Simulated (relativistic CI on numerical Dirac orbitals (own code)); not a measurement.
Computed by Dirac-Coulomb-Breit CI, orbitals from a KLI potential per configuration, model QED (radiative potential, 1s self-energy scaled to tabulated hydrogen-like ionisation energies), unscaled Slater integrals (own radial code, finite nucleus).

The strongest absorption lines from the ground level of an ion, among the configurations computed and to levels below about 2640 eV (vacuum wavelength in Å, gf): 11.871 (0.0057), 11.929 (0.0065), 11.973 (0.0024), 15.634 (1.6), 15.962 (0.013), 16.008 (1.7), 16.548 (0.012), 17.113 (0.42).

(1) Which ion is it?
A. Mt85+
B. At61+
C. Pa67+
D. Bk73+

## Answers

(1) D. Bk73+ has 24 electrons and the ground level 3s2 3p6 3d6 3F_4; the strongest line goes to 3s2 3p5 3d7 3F°_4. The pattern of lines fixes the number of electrons, and along that sequence the line energies rise steadily with the charge (about as its square where n changes within one kind of shell, about linearly where n is kept but much faster in heavy ions where fine structure, which grows about as Z⁴, sets the gap, and irregularly where shells cross), which fixes Z. Configurations outside the model, such as inner-shell arrays, can give stronger lines. At this charge energies of transitions that change n are usually good to better than 1 %, and those within a shell (Δn = 0) to a few per cent.

LS names give the leading component of a level, which can be under half, so a name can repeat, a term be missing and a line seem to break the LS rules.

The calculation behind this took 1.8 s (wall time) on one thread (processor not recorded).
